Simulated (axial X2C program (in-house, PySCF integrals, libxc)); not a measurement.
Spin–orbit effects down a group: molecules with H, HF

Computed with an axial X2C code built on PySCF integrals, spin-free (one-electron X2C) or two-component (2c: spin–orbit coupling with atomic mean-field Coulomb and Gaunt terms, which also bring small scalar terms), in Dyall basis sets with cores contracted in-house; open shells are unrestricted.

Basis sets: Al dyall-v3z, B dyall-v3z, Ga dyall-cv3z, H dyall-v3z, In dyall-cv3z, Nh dyall-cv3z.

```json
{"molecule": "BH", "spin-free state": "M_S = 0, Λ = 0", "Re (Å)": "1.221", "ωe (cm⁻¹)": "2486.9", "De (eV)": "2.68", "2c state": "Ω = 0", "Re 2c (Å)": "1.221", "ωe 2c (cm⁻¹)": "2486.8", "De 2c (eV)": "2.68"}
{"molecule": "AlH", "spin-free state": "M_S = 0, Λ = 0", "Re (Å)": "1.651", "ωe (cm⁻¹)": "1728.3", "De (eV)": "2.26", "2c state": "Ω = 0", "Re 2c (Å)": "1.651", "ωe 2c (cm⁻¹)": "1728.1", "De 2c (eV)": "2.26"}
{"molecule": "GaH", "spin-free state": "M_S = 0, Λ = 0", "Re (Å)": "1.667", "ωe (cm⁻¹)": "1652.5", "De (eV)": "2.05", "2c state": "Ω = 0", "Re 2c (Å)": "1.667", "ωe 2c (cm⁻¹)": "1651.7", "De 2c (eV)": "n/a"}
{"molecule": "InH", "spin-free state": "M_S = 0, Λ = 0", "Re (Å)": "1.844", "ωe (cm⁻¹)": "1523.7", "De (eV)": "1.84", "2c state": "Ω = 0", "Re 2c (Å)": "1.844", "ωe 2c (cm⁻¹)": "1524.3", "De 2c (eV)": "1.66"}
{"molecule": "NhH", "spin-free state": "M_S = 0, Λ = 0", "Re (Å)": "2.012", "ωe (cm⁻¹)": "1251.0", "De (eV)": "1.44", "2c state": "Ω = 0", "Re 2c (Å)": "1.709", "ωe 2c (cm⁻¹)": "1685.2", "De 2c (eV)": "0.46"}
```

Each entry is the lowest single determinant of a limited PBE0 search at one distance. De goes to single-determinant-based atoms at the same level (for ions the charge split of lowest energy) and is withheld (n/a) where an atom does not fit its ground term or J level. Main or longest-lived isotopes. Some light 2c atoms are not at their ground J level, so De misses part of their lowering (0.04 eV or less).

Run times: 10 timed runs behind this (inputs of 2 atoms) needed 0.18 to 4.4 s of wall time each (median 0.79 s), on one thread of Intel Xeon at 2.3 GHz. The hosts were shared with other jobs.
